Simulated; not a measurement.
Values are calculated unless marked as measured or tabulated.
Excited configurations of Ra3+: one electron is placed in a higher orbital outside [Hg] 6p4. The ground configuration is [Hg] 6p5. Level of theory: scalar-relativistic Kohn-Sham, r2SCAN, spin-polarised, spherical densities, finite nucleus; open shells are filled with parallel spins first (spin-orbit coupling, left out, can overturn this in heavy ions); meta-GGA in the generalised Kohn-Sham scheme; Fermi nuclear charge, rms radius 5.7211 fm (a radial shooting solver on a logarithmic mesh with Libxc functionals). Excitation = E - E(ground); binding = E(ion) - E, where the ion is the core of charge +4; n* = 4/sqrt(2 binding) in atomic units, and the quantum defect is n - n*.

| outer orbital | excitation (eV) | binding (eV) | n* | quantum defect | eigenvalue (eV) | <r> (bohr) |
|---|---|---|---|---|---|---|
| 5f | 19.993 | 23.828 | 3.023 | 1.977 | -18.357 | 1.909 |
| 6d | 18.399 | 25.422 | 2.926 | 3.074 | -21.752 | 2.721 |
| 6f | 31.594 | 12.227 | 4.219 | 1.781 | -10.518 | 5.233 |
| 7s | 19.567 | 24.254 | 2.996 | 4.004 | -21.890 | 3.499 |
| 7p | 24.838 | 18.983 | 3.386 | 3.614 | -17.073 | 4.256 |
| 7d | 30.443 | 13.378 | 4.034 | 2.966 | -11.830 | 5.608 |

Estimate the row for 7f.

Answer. excitation (eV) 35.791; binding (eV) 8.030; n* 5.207; quantum defect 1.793; eigenvalue (eV) -7.078; <r> (bohr) 8.787. The Delta-SCF ionisation energy is 43.821 eV (NIST Atomic Spectra Database: 41 eV, theoretical). Self-interaction in the functional shifts the binding energies and quantum defects, so they are the method's values and not measured ones. Open shells are spherical and high-spin; term and fine-structure splittings are not resolved. Spin-orbit splitting is averaged out at the scalar-relativistic level.

Time and hardware: 9 timed runs behind this took 0.26 to 0.32 s of wall time each (median 0.28 s), on one thread of Arm Neoverse V2. The hosts were shared with other jobs.
